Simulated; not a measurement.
Consider the formal exchange of groups at a Ga–Al bond: `N[CH2][Al]([OH])[GaH2]` + acetic acid → `C[C](=O)[GaH2]` + `N[CH2][Al]([OH])[OH]`.

Program: an electronic-structure code. Geometries: PBE0-D4/def2-TZVP. ΔE: electronic, gas phase. CCSD(T)/CBS is the MP2 limit (def2-TZVPP, def2-QZVPP) plus CCSD(T) − MP2 in def2-TZVPP, frozen cores. Functionals use def2-TZVPP. B3LYP here is the variant with VWN-RPA as its local correlation; programs differ in this. For Ga outer-core shells are correlated without core-valence functions, which leaves a few kJ/mol of doubt a bond. Scalar relativity is left out up to krypton. One conformer a species, not always the lowest.

`N[CH2][Al]([OH])[GaH2]`:

Cartesian coordinates in Å:
```
N 0.623 1.034 -1.604
C 0.462 -0.416 -1.381
Al -0.201 -0.834 0.439
O -0.502 -2.399 1.042
Ga -0.648 1.081 2.017
H -0.255 1.526 -1.489
H 1.277 1.440 -0.946
H -0.204 -0.807 -2.159
H 1.424 -0.900 -1.587
H -0.378 -3.214 0.558
H -2.047 1.813 2.118
H 0.448 1.675 2.992
```

`CC(=O)O`:

```xyz
8

C     0.086    0.878    0.378
C     0.237   -0.464   -0.263
O     1.254   -0.927   -0.700
O    -0.934   -1.129   -0.302
H    -0.644    1.472   -0.175
H    -0.294    0.762    1.395
H     1.047    1.385    0.394
H    -0.752   -1.978   -0.728
```

`C[C](=O)[GaH2]`:

```xyz
9

C    -0.310   -1.231   -0.733
C    -0.303   -0.152    0.296
O    -1.009   -0.191    1.289
Ga    0.658    1.576    0.560
H     0.700   -1.638   -0.835
H    -1.013   -2.024   -0.469
H    -0.573   -0.800   -1.704
H     1.920    1.573    1.484
H    -0.070    2.888    0.113
```

`N[CH2][Al]([OH])[OH]`:

Cartesian coordinates in Å:
```
N 0.001 -1.428 -0.966
C 0.768 -0.506 -0.120
Al -0.379 0.987 0.442
O 0.061 2.147 1.595
O -1.916 1.165 -0.249
H -0.721 -1.894 -0.432
H 0.591 -2.156 -1.349
H 1.299 -0.983 0.718
H 1.556 -0.055 -0.738
H 0.884 2.131 2.079
H -2.145 0.592 -0.981
```

```json
{"level": "PBE-D4", "ΔE (kJ/mol)": "-49.5", "difference from CCSD(T)/CBS": "27.3"}
{"level": "PBE0-D4", "ΔE (kJ/mol)": "-48.7", "difference from CCSD(T)/CBS": "28.1"}
{"level": "B3LYP-D4", "ΔE (kJ/mol)": "-66.3", "difference from CCSD(T)/CBS": "10.5"}
{"level": "B2PLYP", "ΔE (kJ/mol)": "-72.6", "difference from CCSD(T)/CBS": "4.2"}
{"level": "PBE", "ΔE (kJ/mol)": "-49.0", "difference from CCSD(T)/CBS": "27.8"}
{"level": "r2SCAN", "ΔE (kJ/mol)": "-64.1", "difference from CCSD(T)/CBS": "12.7"}
{"level": "PBE0", "ΔE (kJ/mol)": "-48.4", "difference from CCSD(T)/CBS": "28.4"}
{"level": "B3LYP", "ΔE (kJ/mol)": "-65.5", "difference from CCSD(T)/CBS": "11.3"}
{"level": "HF/def2-TZVPP", "ΔE (kJ/mol)": "-60.6", "difference from CCSD(T)/CBS": "16.2"}
{"level": "MP2/def2-TZVPP", "ΔE (kJ/mol)": "-80.8", "difference from CCSD(T)/CBS": "-4.0"}
{"level": "SCS-MP2/def2-TZVPP", "ΔE (kJ/mol)": "-79.6", "difference from CCSD(T)/CBS": "-2.8"}
{"level": "CCSD/def2-TZVPP", "ΔE (kJ/mol)": "-71.2", "difference from CCSD(T)/CBS": "5.6"}
{"level": "CCSD(T)/def2-TZVPP", "ΔE (kJ/mol)": "-71.7", "difference from CCSD(T)/CBS": "5.1"}
{"level": "HF/CBS(def2)", "ΔE (kJ/mol)": "-63.9", "difference from CCSD(T)/CBS": "12.9"}
{"level": "MP2/CBS(def2)", "ΔE (kJ/mol)": "-85.9", "difference from CCSD(T)/CBS": "-9.1"}
{"level": "CCSD/CBS(def2)", "ΔE (kJ/mol)": "-76.4", "difference from CCSD(T)/CBS": "0.4"}
{"level": "CCSD(T)/CBS", "ΔE (kJ/mol)": "-76.8", "difference from CCSD(T)/CBS": "0"}
```

Largest T1 diagnostic among the species: 0.017.

In def2-TZVPP, CCSD(T) changes the Hartree–Fock value by −11.1 kJ/mol (the triples alone add −0.5 kJ/mol) and MP2 changes it by −20.2 kJ/mol.

CCSD(T)/CBS has its own doubt, a few kJ/mol and more with outer-core shells, so smaller differences from it don't rank the levels.

Wall times of runs on species here (8 to 12 atoms): PBE-D4/def2-TZVPP single point (4 runs), 1.1 to 3.1 s each; PBE0-D4/def2-TZVPP single point (4 runs), 1.1 to 3.9 s each; B3LYP-D4/def2-TZVPP single point (4 runs), 1.5 to 5.5 s each; PBE0-D4/def2-TZVP relaxation (4 runs), 22 s to 1.7 min each; CCSD(T)/def2-TZVPP single point (4 runs), 15 s to 4.2 min each; PBE0-D4/def2-TZVP vibrational analysis (3 runs), 43 s to 3.3 min each. They ran on 2 to 4 threads of various AMD EPYC and Arm Neoverse processors (where recorded). Some hosts were shared, so the times are rough. The program was a development build.
